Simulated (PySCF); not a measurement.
Species: C₆H₁₃PS.
Z-matrix (Å and degrees, GFN2-xTB geometry), rows numbered from 1:
```
C 
C   1  1.5242
C   2  1.5267  1  112.85
C   3  1.5274  2  112.80  1   178.79
C   4  1.5267  3  112.44  2    67.15
C   5  1.5241  4  111.96  3   -65.20
P   6  1.8345  5  112.21  4    57.76
S   7  1.9297  2  117.19  1   -59.37
H   1  1.0899  2  110.34  3    57.89
H   1  1.0883  2  110.91  3   -62.48
H   1  1.0898  2  109.86  3   177.25
H   2  1.0994  1  109.33  3   122.51
H   3  1.0932  2  108.58  1    57.51
H   3  1.0936  2  109.21  1   -59.41
H   4  1.0922  3  108.87  2  -172.11
H   4  1.0929  3  109.44  2   -54.67
H   5  1.0928  4  109.45  3   173.88
H   5  1.0929  4  109.24  3    56.20
H   6  1.0949  5  111.57  4   179.08
H   6  1.0963  5  111.22  4   -60.99
H   7  1.4040  2  100.99  1    67.49
```

Probes without a nucleus sit at each ring's centroid and 1 Å off its mean plane on both sides; NICS is minus the shielding there, NICSzz its component along the normal. Level: GIAO PBE0/pcSseg-1 (PySCF, non-relativistic, gas phase) on the GFN2-xTB geometry, one conformer.

Ring bond lengths (Å), with Mayer bond orders in brackets: C2–C3 1.527 (0.97), C3–C4 1.527 (1.04), C4–C5 1.527 (1.04), C5–C6 1.524 (1.01), C6–P7 1.834 (0.90), P7–C2 1.845 (0.85).

Task: What do the NICS probes read (ppm)?

Result: 
```json
{"ring": "C2–C3–C4–C5–C6–P7", "type": "6-membered ring with P; formal bonds all single", "NICS(0)": "-2.8", "NICS(1), two faces": "-2.8 / -2.2", "NICS(1)zz, two faces": "3.3 / 4.2", "rms pucker (Å)": "0.25", "centre to ring atoms, mean (Å)": "1.57"}
```

Task: What do they say, and how far can they be read as aromaticity?

Result: 
- C2–C3–C4–C5–C6–P7: mean NICS(1)zz 3.8 ppm, deshielded. C2, C3, C4, C5, C6, P7 have four or more neighbours; no verdict on aromaticity is drawn.

Timing: the PBE0/pcSseg-1 NMR shielding run behind this (21 atoms in its input) took 78 s of wall time on one thread of Arm Neoverse N1, with a peak memory of 0.97 GiB. The host was shared with other jobs, which can slow a run.
